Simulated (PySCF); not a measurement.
Ranking problems on computed properties.

All species are isolated and taken at one optimised geometry, non-relativistic unless stated. Electronic properties by PySCF.

The conformers computed, where there is a choice (atom-mapped SMILES and torsion angles):
- `[CH2:1]=[CH:2][C@@:3]1([F:4])[CH2:5][C@@H:6]1[C:7](=[O:8])[Cl:9]`: C1–C2–C3–F4 3°, C5–C6–C7–O8 -14°
- `[CH3:1][C:2](=[S:3])[CH2:4][CH:5]([Cl:6])[Cl:7]`: C1–C2–C4–C5 111°, C2–C4–C5–Cl6 174°
- `[CH3:1][O:2][SiH2:3][O:4][CH3:5]`: C1–O2–Si3–O4 -176°, O2–Si3–O4–C5 -53°
- `[CH:1]#[C:2][CH2:3][PH:4][c:5]1[cH:6][cH:7][cH:8][o:9]1`: C2–C3–P4–C5 -49°, C3–P4–C5–C6 110°
- `[CH3:1][c:2]1[cH:3][c:4]([CH:5]=[O:6])[cH:7][cH:8][p:9]1`: C3–C4–C5–O6 0°
- `[CH3:1][C:2](=[O:3])[c:4]1[cH:5][cH:6][p:7][cH:8][cH:9]1`: C1–C2–C4–C5 2°
- `[CH3:1][S:2][c:3]1[nH:4][n:5][cH:6][p:7]1`: C1–S2–C3–N4 180°
- `[F:1][C@H:2]1[CH:3]=[CH:4][O:5][CH:6]=[C:7]1[CH2:8][Cl:9]`: C6–C7–C8–Cl9 -102°

The conformers of `O=S1(=O)OC[C@H](F)O1` aren't listed.

Problem. Rank by lowest triplet excitation (Tamm–Dancoff), lowest first (TDA B3LYP/def2-SVPD at GFN2-xTB geometries).
A. `CC(=S)CC(Cl)Cl`
B. `C#CCPc1ccco1`
C. `Clc1cnccn1`
D. `C=C[C@@]1(F)C[C@@H]1C(=O)Cl`
E. `CO[SiH2]OC`
F. `Cc1cc(C=O)ccp1`
G. `O=S1(=O)OC[C@H](F)O1`

Solution. A (2.03 eV), F (2.80 eV), C (3.46 eV), B (3.73 eV), D (4.15 eV), E (6.80 eV), G (7.49 eV).

Problem. Give the two extremes of that set in kJ/mol.

Solution. `CC(=S)CC(Cl)Cl`: 196 kJ/mol; `O=S1(=O)OC[C@H](F)O1`: 723 kJ/mol.

Problem. Rank by dipole moment, lowest first (B3LYP/def2-SVPD at GFN2-xTB geometries).
A. `C#CCPc1ccco1`
B. `C=C[C@@]1(F)C[C@@H]1C(=O)Cl`
C. `Clc1cnccn1`
D. `CC(=O)C1=CC=PC=C1`
E. `CC(=S)CC(Cl)Cl`

Solution. A (0.94 D), C (1.43 D), E (2.11 D), D (2.48 D), B (4.22 D).

Problem. Give the two extremes of that set in atomic units.

Solution. `C#CCPc1ccco1`: 0.37 au; `C=C[C@@]1(F)C[C@@H]1C(=O)Cl`: 1.66 au.

Problem. Rank by HOMO–LUMO gap, lowest first (B3LYP/def2-SVPD at GFN2-xTB geometries).
A. `Clc1cnccn1`
B. `C=C[C@@]1(F)C[C@@H]1C(=O)Cl`
C. `Cc1cc(C=O)ccp1`
D. `CC(=O)c1ccpcc1`
E. `O=S1(=O)OC[C@H](F)O1`
F. `CO[SiH2]OC`

Solution. C (4.49 eV), D (4.66 eV), A (5.46 eV), B (5.88 eV), F (8.08 eV), E (9.05 eV).

Problem. By how much do the two ends of that ranking differ?

Solution. By 4.56 eV, between `O=S1(=O)OC[C@H](F)O1` and `Cc1cc(C=O)ccp1`.

Problem. Rank by static isotropic polarisability, highest first (B3LYP/def2-SVPD at GFN2-xTB geometries).
A. `CSc1[nH]ncp1`
B. `ClC1=NC=CN=C1`
C. `C(C#C)Pc1occc1`
D. `C=C[C@@]1(F)C[C@@H]1C(=O)Cl`

Solution. C (106.7 au), A (94.6 au), D (91.7 au), B (72.7 au).

Problem. Give the two extremes of that set as polarisability volumes in Å³.

Solution. `Clc1cnccn1`: 10.77 Å³; `C#CCPc1ccco1`: 15.81 Å³.

Problem. Rank by smallest rotational constant, lowest first (GFN2-xTB).
A. `c1c(Cl)nccn1`
B. `C#CCPC1=CC=CO1`
C. `CC(=O)c1ccpcc1`
D. `CO[SiH2]OC`
E. `C1(CCl)=COC=C[C@@H]1F`
F. `CSc1[nH]ncp1`

Solution. C (0.717 GHz), E (0.782 GHz), B (0.918 GHz), F (1.056 GHz), A (1.318 GHz), D (1.908 GHz).

Problem. Rank by lowest singlet excitation, highest first (TDDFT B3LYP/def2-SVPD at GFN2-xTB geometries).
A. `C#CCPc1occc1`
B. `c1pccc(c1)C(=O)C`
C. `C=C[C@@]1(F)C[C@@H]1C(=O)Cl`
D. `CC(=S)CC(Cl)Cl`
E. `CSc1[nH]ncp1`
F. `O=S1(=O)OC[C@H](F)O1`
G. `CO[SiH2]OC`
H. `Clc1cnccn1`

Solution. F (7.87 eV), G (7.04 eV), A (5.12 eV), C (5.01 eV), E (4.71 eV), H (4.12 eV), B (3.46 eV), D (2.47 eV).

Time and hardware: 10 timed runs behind this (inputs of 10 to 16 atoms) took 17 s to 2.6 min of wall time each (median 52 s), on one thread of various Arm Neoverse and Intel Xeon processors (where recorded). Some hosts were shared with other jobs, which can slow a run.
